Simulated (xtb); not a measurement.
F4OW, triplet, geometry from GFN2-xTB (such geometries of metal compounds can be far from the true shape) (the triplet is an excited state: WOF4 is a d0 tungsten(VI) compound with a closed-shell singlet ground state).

xtb was given this input:
```
$ xtb mol.xyz --gfn 0 --uhf 2 --etemp 3000 --json

# file mol.xyz
6

W      0.00598230    -0.11943623     0.00686820
O      0.77186584    -0.29401191     1.58536866
F     -1.38401109     0.59329445    -0.98806262
F      0.84075976     1.65576388     0.57782267
F      1.08375515     0.38021473    -1.46950309
F     -1.27579459    -1.38589798     0.41405455
```

Problem. Give the partial charges in atom order at the level GFN0-xTB (xtb).

Solution. W1 1.70, O2 -0.61, F3 -0.30, F4 -0.22, F5 -0.29, F6 -0.29

Problem. Estimate the total energy (a free energy at this electronic temperature) that GFN0-xTB returns for this input.

Solution. -21.4841 Eh
